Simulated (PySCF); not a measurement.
Screening by computed properties: pick the candidate that meets the target.

Species are written as SMILES; each is one conformer at its optimised geometry, gas phase, non-relativistic unless stated; the electronic structure was computed with PySCF and density fitting.

The conformers computed, where there is a choice (atom-mapped SMILES and torsion angles):
- `[NH:1][CH2:2][c:3]1[cH:4][cH:5][c:6]([F:7])[cH:8][cH:9]1`: N1–C2–C3–C4 -79°, H–N1–C2–C3 1°
- `[F:1]/[C:2](=[C:3]/[S-:4])[CH2:5][NH:6][CH:7]1[CH2:8][CH2:9]1`: F1–C2–C5–N6 -77°, C2–C5–N6–C7 -69°, C5–N6–C7–C8 -164°
- `[CH2:1]=[N:2][C@@H:3]1[CH+:4][CH:5][C@@H:6]([C:7]#[N:8])[O:9]1`: C1–N2–C3–C4 163°
- `[CH2:1]=[C:2]([CH3:3])[CH2:4][CH2:5][S+:6][CH3:7]`: C1–C2–C4–C5 22°, C2–C4–C5–S6 30°, C4–C5–S6–C7 -150°

(1) Wanted: isotropic g value between 2.006 and 2.0072 (unrestricted B3LYP/pcH-1, mean-field spin–orbit) and smallest rotational constant above 0.8 GHz (GFN2-xTB), at GFN2-xTB geometries. Which candidate meets both?
A. `[NH]Cc1ccc(F)cc1` [radical]
B. `C=N[C@@H]1[CH+][CH][C@@H](C#N)O1` [radical]
C. `C=C(C)CC[S+]C` [radical]
D. `F/C(=[C]/[S-])CNC1CC1` [radical]

## Answers

(1) C. Computed values:
```
                                   species  isotropic g value  smallest rotational constant
C=N[C@@H]1[CH+][CH][C@@H](C#N)O1 [radical]            2.00409                     0.925 GHz
                [NH]Cc1ccc(F)cc1 [radical]            2.00441                     0.845 GHz
                   C=C(C)CC[S+]C [radical]            2.00697                     1.213 GHz
           F/C(=[C]/[S-])CNC1CC1 [radical]            2.00749                     0.658 GHz
```

Run times: 4 timed runs behind this (inputs of 15 to 19 atoms) needed 85 s to 2.7 min of wall time each, on one thread of Arm Neoverse V1 or Arm Neoverse V2. The hosts were shared, so the times are rough.
